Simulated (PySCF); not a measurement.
Job file and geometry (Å, from GFN2-xTB) of an NMR shielding run on SMILES N#C[C@@H]1CC[SiH2][Se]C1, C5H9NSeSi, PySCF, GIAO PBE0/pcSseg-1 NMR shielding, non-relativistic, gas phase; density fitting, a coarse starting grid and PySCF grid level 2 are the driver's defaults:

```
$ OMP_NUM_THREADS=1 python probes_run.py task.json out

{"job": {"kind": "nmr", "xc": "PBE0", "basis": "pcSseg-1"}, "charge": 0, "multiplicity": 1}
N     -3.467892    -1.049990     0.322105
C     -2.427309    -0.701160     0.003127
C     -1.101956    -0.257191    -0.370326
C     -0.078648    -1.004535     0.501810
C      1.352073    -0.892905    -0.022958
Si     2.017880     0.893052    -0.016867
Se     0.456299     2.126909    -1.132324
C     -1.075744     1.264485    -0.222528
H     -0.947041    -0.523013    -1.424659
H     -0.134661    -0.618635     1.523349
H     -0.366684    -2.060141     0.536743
H      1.391876    -1.295682    -1.037753
H      1.994324    -1.527016     0.588636
H      2.129909     1.384067     1.359469
H      3.259302     1.014155    -0.768627
H     -1.043264     1.555089     0.829207
H     -1.965462     1.704541    -0.678317
```

Task: What does the program print?

Result: 
```
coarse grid: 67016 points
cycle   1  E = -2940.6947517934  dE = -6.888e-02  |g| = 7.919e-01  |ddm| = 4.016e+00
cycle   2  E = -2940.5743110613  dE =  1.204e-01  |g| = 9.573e-01  |ddm| = 1.221e+00
cycle   3  E = -2940.7210742176  dE = -1.468e-01  |g| = 4.319e-01  |ddm| = 1.012e+00
cycle   4  E = -2940.7588079496  dE = -3.773e-02  |g| = 7.259e-02  |ddm| = 3.085e-01
cycle   5  E = -2940.7597962460  dE = -9.883e-04  |g| = 2.219e-02  |ddm| = 8.440e-02
cycle   6  E = -2940.7599300693  dE = -1.338e-04  |g| = 4.148e-03  |ddm| = 2.686e-02
cycle   7  E = -2940.7599339902  dE = -3.921e-06  |g| = 1.696e-03  |ddm| = 5.732e-03
final grid: 140384 points
cycle   8  E = -2940.7599375362  dE =  5.356e-07  |g| = 2.280e-03  |ddm| = 3.969e-03
cycle   9  E = -2940.7599360810  dE =  1.455e-06  |g| = 3.362e-03  |ddm| = 4.901e-03
cycle  10  E = -2940.7599387581  dE = -2.677e-06  |g| = 4.565e-04  |ddm| = 2.936e-03
cycle  11  E = -2940.7599388030  dE = -4.490e-08  |g| = 7.723e-05  |ddm| = 3.633e-04
cycle  12  E = -2940.7599388046  dE = -1.596e-09  |g| = 9.291e-06  |ddm| = 8.666e-05
cycle  13  E = -2940.7599388046  dE = -1.273e-11  |g| = 2.342e-06  |ddm| = 1.004e-05
converged SCF energy = -2940.7599388046

GIAO shielding tensors (ppm)
atom      isotropic    diamagn.    paramagn.     s11        s22        s33       span
  0 N      -31.029     340.392    -371.421   -194.860   -177.343    279.116    473.976
  1 C       60.591     259.724    -199.133    -65.594    -50.550    297.916    363.510
  2 C      154.098     246.562     -92.464    141.836    155.257    165.201     23.365
  3 C      152.396     246.903     -94.507    144.740    145.824    166.623     21.883
  4 C      172.914     250.150     -77.236    161.863    173.500    183.380     21.517
  5 Si     383.790     877.910    -494.120    349.790    389.052    412.527     62.737
  6 Se    1932.753    2999.742   -1066.989   1436.060   1899.543   2462.656   1026.597
  7 C      156.003     246.296     -90.293    141.680    152.384    173.944     32.264
  8 H       29.227      29.781      -0.554     25.415     29.723     32.544      7.129
  9 H       30.007      31.362      -1.355     27.096     28.755     34.170      7.074
 10 H       29.149      30.652      -1.503     22.975     28.909     35.563     12.589
 11 H       30.727      30.094       0.634     27.165     28.424     36.593      9.428
 12 H       30.572      29.088       1.484     25.294     27.813     38.610     13.316
 13 H       26.590      27.666      -1.075     22.264     24.554     32.952     10.688
 14 H       26.991      27.309      -0.318     23.247     24.083     33.642     10.395
 15 H       28.959      29.987      -1.029     23.406     28.254     35.215     11.809
 16 H       28.940      29.412      -0.472     21.836     28.701     36.283     14.447
```

Relativistic effects, spin–orbit coupling among them, are left out; they matter for Se and for the light atoms bonded to it.

Size and cost of the density-fitted run: 212 basis functions, 110 s wall time on 1 thread of an Intel Xeon, shared host; peak memory 0.96 GiB.
